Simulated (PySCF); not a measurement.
Ligand exchange on a metal centre used in film growth or etching (W OH-CH3). Isolated molecules, 0 K electronic values unless said otherwise. One relaxed conformer stands for each flexible species; it need not be the lowest.

These are PBE-D3(BJ)/def2-TZVP // BP86-D3(BJ)/def2-SVP (PySCF) values and carry that method's errors. All candidates: neutral, multiplicity 1. 

| Quantity | Result |
|---|---|
| HOMO–LUMO gap | 3.65 eV |
| HOMO | -7.12 eV |
| LUMO | -3.47 eV |

**Question.** Name which member has these values.
A) [W(CH3)6]
B) [W(OH)6]
C) [W(OH)5(CH3)]
D) [W(OH)(CH3)5]

**Answer.** B, [W(OH)6]. The others give [W(OH)5(CH3)]: 3.38 eV, -6.55 eV, -3.17 eV; [W(OH)(CH3)5]: 3.14 eV, -5.99 eV, -2.85 eV; [W(CH3)6]: 2.95 eV, -5.86 eV, -2.91 eV
